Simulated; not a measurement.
Reactions of AlH₅SeSi (`[AlH2][Se][SiH3]`).

Calculated with an electronic-structure code (gas phase, PBE0-D4/def2-TZVP geometries, no zero-point term in ΔE). CCSD(T)/CBS is the MP2 limit (def2-TZVPP, def2-QZVPP) plus CCSD(T) − MP2 in def2-TZVPP, frozen cores. Functionals use def2-TZVPP. B3LYP here is the variant with VWN-RPA as its local correlation; programs differ in this. For Se outer-core shells are correlated without core-valence functions, which leaves a few kJ/mol of doubt a bond. Scalar relativity is left out up to krypton. One conformer a species, not always the lowest. Close contacts that the SMILES don't draw, and that count in the energies: H···Al 1.98 Å in `[CH3][AlH][SiH2]S[SiH3]`.

| reaction | CCSD(T)/CBS(def2) (eV) |
| --- | --- |
| `[AlH2][Se][SiH3]` + `[CH3][AlH][SiH2]S` → `[CH3][AlH][SiH2]S[SiH3]` + `[AlH2][SeH]` | -0.16 |
| `[AlH2][Se][SiH3]` + `C=C=C(N)F` → `C=C=C(F)N[SiH3]` + `[AlH2][SeH]` | 0.16 |
| `[AlH2][Se][SiH3]` + `OP[SiH3]` → `O[P]([AlH2])[SiH3]` + `[SiH3][SeH]` | 0.94 |
| `[AlH2][Se][SiH3]` + `N=C(N)O` → `N/C(O)=[N]\[AlH2]` + `[SiH3][SeH]` | 0.26 |
| `[AlH2][Se][SiH3]` + `O[Si](O)(O)F` → `O[Si](O)(F)O[SiH3]` + `[AlH2][SeH]` | ? |

Task: Fill in the missing values. (Estimate.)

Result: The calculation gave: `[AlH2][Se][SiH3]` + `O[Si](O)(O)F` → `O[Si](O)(F)O[SiH3]` + `[AlH2][SeH]`: -0.40 eV.

Largest T1 diagnostic: 0.014, for `O[P]([AlH2])[SiH3]`.

Wall-clock times of runs on species here (5 to 14 atoms): PBE0-D4/def2-TZVPP single point (13 runs), 1.4 to 6 s each; PBE0-D4/def2-TZVP vibrational analysis (10 runs), 33 s to 3.8 min each. They ran on 2 to 4 threads of various Arm Neoverse and Intel Xeon processors (where recorded). Some hosts were shared, so the times are rough. The program was a development build.
